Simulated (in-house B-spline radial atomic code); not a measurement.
# The uranium ion U⁴⁺: [Xe] 4f14 5d10 (5f5/2)1 (5f7/2)1 (5g9/2)1 6s2 (6p1/2)2 (6p3/2)3 (an excited or competing configuration)

All numbers are computed (Dirac-Hartree-Fock, average of the jj configuration; Fermi nucleus of rms radius 5.8571 fm) with an all-electron radial atomic-structure program (B-spline basis), not measured.

Screening seen three ways: the hydrogenic charge with the same mean radius, Z_r = [3n² - l(l+1)]/(2<r>), the one with the same energy, Z_e = n√(-2ε), and Slater's rules. Values are occupation-weighted means over j. An effective charge above Z reflects the relativistic contraction of the inner shells.

```
shell  electrons   ε (eV)  <r> (bohr)     Z_r    Z_e  Slater
   1s          2  -116490     0.01366  109.82  92.53   91.70
   2s          2   -21983     0.05653  106.14  80.39   87.85
   2p          6   -18619     0.05263   95.01  73.99   87.85
   3s          2  -5669.5       0.147   91.81  61.24   80.75
   3p          6  -4707.4      0.1505   83.08  55.80   80.75
   3d         10  -3722.6      0.1384   75.84  49.62   70.85
   4s          2  -1525.6      0.3198   75.04  42.36   64.25
   4p          6  -1201.8      0.3417   67.30  37.59   64.25
   4d         10  -830.24      0.3569   58.83  31.25   52.85
   4f         14  -454.63      0.3544   50.80  23.12   41.45
   5s          2  -389.63      0.6714   55.86  26.76   34.35
   5p          6  -285.33      0.7487   48.75  22.90   34.35
   5d         10  -159.43      0.8809   39.17  17.12   20.85
   6s          2  -100.78       1.449   37.27  16.33   12.05
   6p          5  -72.153        1.68   31.54  13.82   12.05
   5f          2  -53.824       1.277   24.67   9.94   13.65
   5g          1  -13.752       5.346    5.14   5.03       -
```

The least bound orbital is 5g9/2 at -13.75 eV, and it is also the most diffuse (<r> = 5.346 bohr).

For the 1s electron the small component carries 12.7 % of the norm, the zero-frequency Breit interaction raises the level by 510.9 eV, self-energy by 350 eV, and vacuum polarisation lowers it by 87.19 eV.

Run time: the calculation behind this took 1.4 s of wall time on one thread (processor not recorded).
